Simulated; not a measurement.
Consider the ligand exchange at a B–C bond: `CC(C)BCl` + `[SiH3][SeH]` → `[SiH3][Se]BCl` + `CCC`.

Program: an electronic-structure code. Geometries: PBE0-D4/def2-TZVP. ΔE: electronic, gas phase. CCSD(T)/CBS adds triple-zeta CCSD(T) − MP2 to the extrapolated MP2 energy (def2 sets, frozen cores). Functionals use def2-TZVPP. B3LYP here is the variant with VWN-RPA as its local correlation; programs differ in this. For Se outer-core shells are correlated without core-valence functions, which leaves a few kJ/mol of doubt a bond. Scalar relativity is left out up to krypton. Each species was taken in one conformer, which may not be the lowest.

| level | ΔE (kJ/mol) | difference from CCSD(T)/CBS |
| --- | --- | --- |
| r2SCAN-D4 | -74.7 | -1.6 |
| PBE0-D4 | -73.9 | -0.8 |
| B3LYP-D4 | -72.3 | 0.8 |
| ωB97X-V | -67.5 | 5.6 |
| ωB97M-V | -67.1 | 6.0 |
| HF/def2-TZVPP | -67.3 | 5.8 |
| MP2/def2-TZVPP | -77.2 | -4.1 |
| SCS-MP2/def2-TZVPP | -74.8 | -1.7 |
| CCSD/def2-TZVPP | -70.2 | 2.9 |
| CCSD(T)/def2-TZVPP | -72.2 | 0.9 |
| HF/def2-QZVPP | -66.5 | 6.6 |
| MP2/def2-QZVPP | -77.4 | -4.3 |
| SCS-MP2/def2-QZVPP | -74.8 | -1.7 |
| HF/CBS(def2) | -66.3 | 6.8 |
| MP2/CBS(def2) | -78.1 | -5.0 |
| CCSD/CBS(def2) | -71.0 | 2.1 |
| CCSD(T)/CBS | -73.1 | 0 |

Largest T1 diagnostic among the species: 0.012.

In def2-TZVPP, CCSD(T) changes the Hartree–Fock value by −4.9 kJ/mol (the triples alone add −2.1 kJ/mol) and MP2 changes it by −9.9 kJ/mol.

CCSD(T)/CBS has its own doubt, a few kJ/mol and more with outer-core shells, so smaller differences from it don't rank the levels.

Wall times of runs on species here (6 to 13 atoms): PBE0-D4/def2-TZVPP single point (4 runs), 1.4 to 3.2 s each; wB97X-V/def2-TZVPP single point (4 runs), 3.6 to 8.5 s each; MP2/def2-QZVPP single point (4 runs), 7.5 to 30 s each; PBE0-D4/def2-TZVP vibrational analysis (3 runs), 33 s to 3.2 min each. They ran on 2 to 4 threads of Arm Neoverse V1 or Arm Neoverse V2 (where recorded). Some hosts were shared, and the program was a development build.
